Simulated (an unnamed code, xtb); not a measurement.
One start, two levels: Ge3H6, drawn as [GeH3][Ge][GeH3].

```xyz
9

Ge    -0.8083    -0.7783    -0.8929
Ge    -0.1588    -1.4300     1.3163
Ge     0.1068     1.3799    -1.3736
H     -0.7467    -2.8275     1.6382
H     -0.6949    -0.3926     2.3357
H      1.3879    -1.4840     1.4013
H     -0.3081     1.8119    -2.8033
H     -0.4304     2.4061    -0.3437
H      1.6526     1.3147    -1.2780
```
Charge 0, spin multiplicity 1.

With GFN2-xTB (xtb) the first stationary point (probably a shallow saddle point (31i cm⁻¹; another run reaches a lower structure with the same bonds); C2v, probably held by the symmetry of the start) lies 14.1 kcal/mol below the start; after following the imaginary mode down by a further 0.03 kcal/mol, the intended bonds are there; point group Cs.

What does PBE0/def2-TZVP, restricted (unnamed code) give from the same start?

The same connectivity: the first stationary point (saddle of order 2, 85i, 46i cm⁻¹; C2v, probably held by the symmetry of the start) lies 6.04 kcal/mol below the start; after following the imaginary mode down by a further 0.42 kcal/mol, the intended bonds are there; point group C2.
Distances (Å): Ge1–Ge2 2.492, Ge1–Ge3 2.492, Ge2–H4 1.542, Ge2–H5 1.543, Ge2–H6 1.548, Ge3–H7 1.542, Ge3–H8 1.548, Ge3–H9 1.543; angles (°): Ge2–Ge1–Ge3 90.3, Ge1–Ge2–H4 113.6, Ge1–Ge2–H5 116.2, Ge1–Ge2–H6 103.9, H4–Ge2–H5 108.2, H4–Ge2–H6 107.1, H5–Ge2–H6 107.1, Ge1–Ge3–H7 113.6, Ge1–Ge3–H8 103.9, Ge1–Ge3–H9 116.2, H7–Ge3–H8 107.1, H7–Ge3–H9 108.2, H8–Ge3–H9 107.1. PBE0: Another start of this set ends 10.7 kcal/mol lower at this level ([GeH2]1[GeH2][GeH2]1; D3h). Bonds are judged by distance (1.2 times the sum of covalent radii, 1.32 for bridging hydrogen, 1.5 where pieces are held stiffly; atoms across a flat four-ring of two O, N, S or halogen bridges, and doubly bridged s-block atoms, are not joined).
